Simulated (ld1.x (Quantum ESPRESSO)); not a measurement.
**Scattering properties, PAW potential for Cf**

```json
{
 "Element": "Cf (Z = 98)",
 "Generator": "ld1.x (Quantum ESPRESSO) 7.5",
 "Type": "PAW",
 "Functional": "revPBE",
 "Relativity": "scalar-relativistic",
 "Frozen core": "[Xe] 4f14 5d10",
 "Valence charge": "20",
 "Reference configuration": "5f10 6s2 6p6 6d0 7s1.75 7p0.25",
 "Partial waves": "6s (bound): rcut 1.65, rcutus 2.10 bohr; 7s (bound): rcut 1.65, rcutus 2.10 bohr; 6p (bound): rcut 2.20, rcutus 2.30 bohr; 7p (bound): rcut 2.20, rcutus 2.30 bohr; 6d (bound, empty): rcut 3.30, rcutus 3.80 bohr; 6d channel at 4.95 Ry: rcut 3.30, rcutus 3.80 bohr; 5f (bound): rcut 1.45, rcutus 1.55 bohr; 5f channel at 0.15 Ry: rcut 1.45, rcutus 1.55 bohr",
 "Local potential": "all-electron potential smoothed inside 1.50 bohr (lloc = -1)",
 "Core correction": "Bessel-smoothed model core inside 1.55 bohr",
 "Augmentation charge": "BESSEL, radius 1.10 bohr"
}
```

The phase is arctan(r·u′/u) with u = r·R(r), unwrapped; energies in Ry, scanned from -6 to 5 Ry. A pole is an energy at which the radial function vanishes at the test radius. The pseudo phase is shifted by a multiple of π to meet the all-electron one at the reference energy, and phase errors are pseudo minus all-electron; the curves can meet again beyond the range given. Levels narrower than the energy grid can be missing from the lists of poles. n/a: not evaluated, since a narrow level or a reset projector energy made the automatic matching unsafe.

```json
{"channel": "s", "radius (bohr)": "4.09", "reference energy (Ry)": "-0.31", "poles, all-electron": "0.32, 3.88", "poles, pseudo": "0.32, 3.90", "unbroken range about the reference energy with phases within 0.05 rad": "n/a", "phase error 1 Ry above the reference energy (rad)": "n/a"}
{"channel": "p", "radius (bohr)": "4.09", "reference energy (Ry)": "-0.08", "poles, all-electron": "-1.79, 1.27", "poles, pseudo": "-1.79, 1.26, 4.01", "unbroken range about the reference energy with phases within 0.05 rad": "below 2.5", "phase error 1 Ry above the reference energy (rad)": "-0.001"}
{"channel": "d", "radius (bohr)": "4.09", "reference energy (Ry)": "-0.08", "poles, all-electron": "0.22, 2.84", "poles, pseudo": "0.20, 2.29", "unbroken range about the reference energy with phases within 0.05 rad": "below 0.4", "phase error 1 Ry above the reference energy (rad)": "-0.657"}
{"channel": "f", "radius (bohr)": "4.09", "reference energy (Ry)": "-0.33", "poles, all-electron": "1.97", "poles, pseudo": "1.97", "unbroken range about the reference energy with phases within 0.05 rad": "n/a", "phase error 1 Ry above the reference energy (rad)": "n/a"}
```

Note: ghost state, extra bound levels that the all-electron valence spectrum of the same l lacks: s at -206.7 eV. A true bound ghost makes a file unfit for plane-wave use.

Phases in the s channel:

```tsv
E (Ry)	all-electron	pseudo
-6.00	1.467	1.467
-5.74	1.464	1.464
-5.48	1.462	1.462
-5.22	1.459	1.459
-4.96	1.455	1.455
-4.70	1.452	1.452
-4.44	1.448	1.448
-4.18	1.430	1.430
-3.92	-1.702	-1.702
-3.66	-1.708	-1.708
-3.40	-1.714	-1.714
-3.14	-1.721	-1.721
-2.88	-1.729	-1.729
-2.62	-1.739	-1.739
-2.36	-1.750	-1.750
-2.10	-1.765	-1.765
-1.84	-1.784	-1.784
-1.58	-1.809	-1.809
-1.32	-1.847	-1.847
-1.06	-1.911	-1.911
-0.80	-2.042	-2.042
-0.54	-2.482	-2.482
-0.28	-3.981	-3.981
-0.02	-4.526	-4.526
0.24	-4.684	-4.684
0.50	-4.769	-4.769
0.76	-4.836	-4.836
1.02	-4.909	-4.909
1.28	-5.016	-5.015
1.54	-5.238	-5.234
1.80	-5.959	-5.942
2.06	-7.129	-7.117
2.32	-7.513	-7.508
2.58	-7.653	-7.650
2.84	-7.726	-7.724
3.10	-7.772	-7.771
3.36	-7.806	-7.804
3.62	-7.832	-7.830
3.88	-7.854	-7.852
4.14	-7.875	-7.872
4.40	-7.895	-7.892
4.66	-7.917	-7.913
4.92	-7.942	-7.936
```

The calculation behind this took 5.3 s of wall time on one thread (processor not recorded).
